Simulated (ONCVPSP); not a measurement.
## plutonium: one change to an ONCV potential, before and after

Pu, optimised norm-conserving Vanderbilt (ONCV), made with ONCVPSP 4.0.1 (LDA (Perdew-Zunger), scalar-relativistic). Core [Xe] 4f14 5d10 6s2, reference 5f6 6p6 7s2. Waves: 7s: rc 3.45 bohr, ncon 3, nbas 6, qcut 1.7 1/bohr, 2 projectors, debl 2.7 Ha; 6p: rc 1.95 bohr, ncon 3, nbas 6, qcut 3.6 1/bohr, 1 projector; d scattering state at 0.38 Ha: rc 3.55 bohr, ncon 3, nbas 6, qcut 3.1 1/bohr, 3 projectors, debl 3.3 Ha; 5f: rc 1.25 bohr, ncon 4, nbas 8, qcut 8.5 1/bohr, 2 projectors, debl 3.7 Ha. Local part: polynomial inside 1.00 bohr (lpopt 5, dvloc0 1 Ha). Core correction: Teter function, fcfact 4.5, rcfact 1.65.

In the d channel the program set the typed energies aside and used -0.055, 3.245, 6.545 Ha.

All-electron outer shells of the reference configuration (LDA (Perdew-Zunger), scalar-relativistic, ld1.x):

```tsv
shell	level (eV)	outermost node (bohr)	outermost maximum (bohr)
6p	-22.54	0.85	1.56
7s	-4.04	1.69	3.43
5f	-2.13	0.42	0.99
```

Change: all radii but the core radius scaled by about 1.31 (s 4.50, p 2.54, d 4.64, f 1.64 bohr); local potential polynomial inside 1.30 bohr (lpopt 5, dvloc0 1 Ha).

Cutoffs: the cutoffs (Ha) at which the residual kinetic energy of the hardest occupied pseudo-wave falls to 1 and 0.1 mHa per electron; they do not see the model core or the augmentation charge, which bear on the density cutoff. Errors are all-electron minus pseudo energies relative to the spin-unpolarised reference configuration.

**Question.** What does the change do?

**Answer.** The potential gets softer (156 Ha and 180 Ha → 35 Ha and 90 Ha); the bound ghosts move from d, f, p, s to p, s; the lowest positive-energy flag moves from s at 90.0 eV to d at 43.5 eV; the number of tests with a reliable result goes from 3 to 0. A larger radius leaves more room for a smooth pseudo-wave, so fewer plane waves are needed.

```csv
quantity,base,changed
"cutoff, loose",156 Ha,35 Ha
"cutoff, tight",180 Ha,90 Ha
loose cutoff by channel,"s 1.9 Ha, p 24 Ha, f 156 Ha","s 1.1 Ha, p 5.0 Ha, f 35 Ha"
bound ghosts,"s, p, d, f","s, p"
GHOST(+) flags under 300 eV,s at 90.0 eV,"d at 43.5 eV, s at 58.5 eV, d at 183.4 eV"
tests with a reliable result,3 of 4,0 of 4
"rms error of d²Exc/dni dnj with the model core, mHa",1.58,1.61
```

 A true bound ghost makes a file unfit for plane-wave use even where its test errors are small: the radial tests pick states by their node count and pass the ghost by.

Cost: of two timed runs behind this, the shorter took 5.2 s of wall time and the longer 5.3 s, on one thread (processor not recorded).
